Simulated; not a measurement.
Reactions of `[BH2][GeH]([CH3])[OH]`.

Isolated molecules relaxed with PBE0-D4/def2-TZVP; ΔE leaves out vibrations. CCSD(T)/CBS is the MP2 limit (def2-TZVPP, def2-QZVPP) plus CCSD(T) − MP2 in def2-TZVPP, frozen cores. This one scheme is used for every species. DFT in def2-TZVPP. B3LYP here is the variant with VWN-RPA as its local correlation; programs differ in this. Elements past krypton have def2 core potentials. For Ga, Ge, In, Se outer-core shells are correlated without core-valence functions, which leaves a few kJ/mol of doubt a bond. Scalar relativity is left out up to krypton. One conformer a species, not always the lowest.

| reaction | ωB97M-V (eV) | HF/CBS(def2) (eV) | B3LYP-D4 (eV) |
| --- | --- | --- | --- |
| `[BH2][GeH]([CH3])[OH]` + `C=CC(=O)O` → `C=CC(=O)OC` + `[BH2][GeH2][OH]` | 0.75 | 0.64 | 0.71 |
| `[BH2][GeH]([CH3])[OH]` + HCl → `[CH3][GeH]([OH])[Cl]` + BH₃ | -1.11 | -1.29 | -1.09 |
| `[BH2][GeH]([CH3])[OH]` + `F[CH2][InH][F]` → `[CH3][GeH]([OH])[F]` + `[BH2][InH][CH2]F` | -0.15 | -0.22 | -0.08 |
| `[BH2][GeH]([CH3])[OH]` + `[F][GaH][Cl]` → `[BH2][GeH]([CH3])[F]` + `[OH][GaH][Cl]` | -0.18 | -0.17 | -0.19 |
| `[BH2][GeH]([CH3])[OH]` + `OC[SeH]` → `COC[SeH]` + `[BH2][GeH2][OH]` | 0.72 | 0.63 | 0.67 |
| `[BH2][GeH]([CH3])[OH]` + `[OH][GeH2][SeH]` → `[CH3][GeH]([OH])[SeH]` + `[BH2][GeH2][OH]` | -0.10 | -0.09 | -0.10 |
| `[BH2][GeH]([CH3])[OH]` + `[SiH3][Zn][Cl]` → `[BH2][Zn][SiH3]` + `[CH3][GeH]([OH])[Cl]` | 0.69 | 0.87 | 0.73 |
| `[BH2][GeH]([CH3])[OH]` + `OBC(F)Cl` → `BC(Cl)BO` + `[CH3][GeH]([OH])[F]` | -2.20 | -2.22 | -2.14 |
| `[BH2][GeH]([CH3])[OH]` + `C=CC(C)C` → `[BH2][GeH2][OH]` + `C=CC(C)(C)C` | 0.27 | 0.32 | 0.29 |

Question: Give the CCSD(T)/CBS values in the same order. (Estimate.)

Answer: The calculation gave: 0.79, -1.04, -0.09, -0.19, 0.76, -0.10, 0.81, -2.19, 0.28 eV.

Largest T1 diagnostic: 0.015, for `C=CC(=O)O`.

Wall times of runs on species here (2 to 18 atoms): PBE0-D4/def2-TZVPP single point (23 runs), 0.2 to 4.4 s each on 2 to 4 threads, plus one NVIDIA H100 GPU for one of the runs; CCSD(T)/def2-TZVPP single point (21 runs), 0.25 s to 17 min each on 2 to 4 threads, plus one NVIDIA H100 GPU for 2 of the runs. They ran on various AMD EPYC, Arm Neoverse and Intel Xeon processors (where recorded). Some hosts and some GPUs were shared with other jobs. The program was a development build.
